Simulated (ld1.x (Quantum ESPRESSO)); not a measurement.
**Building the RRKJ potential for He (PBEsol, scalar-relativistic).**

ld1.x (Quantum ESPRESSO) 7.5 was run on this input:

```
&input
   title='He', zed=2., rel=1, dft='PBESOL', iswitch=3,
   config='1s1 2p-2',
   nld=2, rlderiv=0.55, eminld=-5.0, emaxld=5.0, deld=0.02
 /
 &inputp
   pseudotype=2, tm=.false., rho0=0.005, lloc=-1, rcloc=0.35,
   nlcc=.false.,
   file_pseudopw='He.UPF', file_wfcaegen='ae.wfc', file_wfcncgen='nc.wfc', file_beta='beta', file_chi='chi'
 /
2
1S  1  0   1.00   0.00  0.50  0.50  0.0
2P  2  1  -2.00   0.05  0.40  0.40  0.0
 &test
   configts(1)='1s1'
 /
```

Command:

```bash
ld1.x < He.in > He.out
```

The program printed (shortened: banner, matrices, multipoles, cross overlaps and the repeated all-electron block are left out):

```
[... start of the log left out ...]
     final scf error:  2.1E-15 reached in  22 iterations

     Etot =      -3.761121 Ry,      -1.880561 Ha,     -51.172664 eV

     Ekin =       3.725088 Ry,       1.862544 Ha,      50.682401 eV
     Encl =      -7.718196 Ry,      -3.859098 Ha,    -105.011403 eV
     Eh   =       1.195453 Ry,       0.597727 Ha,      16.264973 eV
     Exc  =      -0.963467 Ry,      -0.481733 Ha,     -13.108635 eV

     normalization and overlap integrals

     s(1S/1S) =  1.000000  <r> =   0.7882  <r2> =    0.8385  r(max) =   0.5127

     ------------------------ End of All-electron run ------------------------

     --------------------- Generating NC pseudopotential ---------------------

      Generating local potential from pseudized AE potential:
      Matching radius rcloc =   0.3500

      Local pseudo, rcloc= 0.352 Estimated cut-off energy=   180.98 Ry

      Wfc   1S  rcut= 0.500  Estimated cut-off energy=      177.31 Ry
      Using 4 Bessel functions for this wfc, rho(0) = 0.005
      This function has    0 nodes for 0 < r <    0.500

      Wfc   2P  rcut= 0.399  Estimated cut-off energy=     1047.66 Ry
      This function has    0 nodes for 0 < r <    0.399
      l=   1 integral=    0.000005911 r(ikk)     0.452418709

 %%%%%%%%%%%%%%%%%%%%%%%%%%%%%%%%%%%%%%%%%%%%%%%%%%%%%%%%%%%%%%%%%%%%%%%%%%%%%%
     Error in routine compute_chi (1):
     chi too large beyond r_c
 %%%%%%%%%%%%%%%%%%%%%%%%%%%%%%%%%%%%%%%%%%%%%%%%%%%%%%%%%%%%%%%%%%%%%%%%%%%%%%

     stopping ...
```

The run stopped because the function χ = (ε − T − V_loc)φ does not vanish beyond the cutoff radius.

The run took about 0.04 s on one core of a shared server CPU.
